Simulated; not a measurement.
Ir, configuration [Xe] 4f14 5d7 6s2 (the NIST ground configuration).

All-electron calculation, scalar-relativistic Kohn-Sham, PBE, spin-unpolarised, spherical densities, point nucleus. Program: a radial shooting solver on a logarithmic mesh with Libxc functionals.

Energy parts (eV):
total: -485112.35
kinetic: 539479.70
electron-nucleus: -1203921.83
Hartree: 188745.94
exchange-correlation: -9416.15

Orbitals (lengths in bohr, moments of r in powers of bohr; r(90%) holds 90 % of the orbital's charge):
orbital,occ.,eigenvalue (eV),r(90%),<r>
1s,2,-76138.77,0.0318,0.01743
2s,2,-13319.05,0.114,0.07360
2p,6,-11569.24,0.108,0.06624
3s,2,-3115.238,0.279,0.1904
3p,6,-2603.684,0.286,0.1913
3d,10,-2041.135,0.269,0.1733
4s,2,-664.5928,0.607,0.4233
4p,6,-496.8557,0.654,0.4505
4d,10,-290.9871,0.715,0.4784
4f,14,-62.1916,0.869,0.5352
5s,2,-97.9860,1.40,0.9777
5p,6,-54.6988,1.65,1.134
5d,7,-7.1476,2.72,1.720
6s,2,-6.3313,4.34,2.899
6p,0,-1.2158,7.34,4.652

The highest occupied level is 6s at -6.331 eV. For comparison, the ionisation energy in NIST's Atomic Spectra Database is 8.967 eV (measured). In exact Kohn-Sham theory the highest level is minus the ionisation energy, but local and semilocal functionals leave it too shallow, through self-interaction and a potential that decays too fast; potentials with the right tail come closer. Summed over all electrons, <r^2> = 65.24 bohr^2, which gives a Langevin (diamagnetic) susceptibility term of -51.7 x 10^-6 cm^3/mol. The density falls to 0.001 e/bohr^3 at r = 4.52 bohr.

Beside tabulated values, note that spin-unpolarised runs miss the spin-polarisation part of the exchange energy of open shells.

The calculation behind this needed 0.19 s of wall time on one thread (processor not recorded).
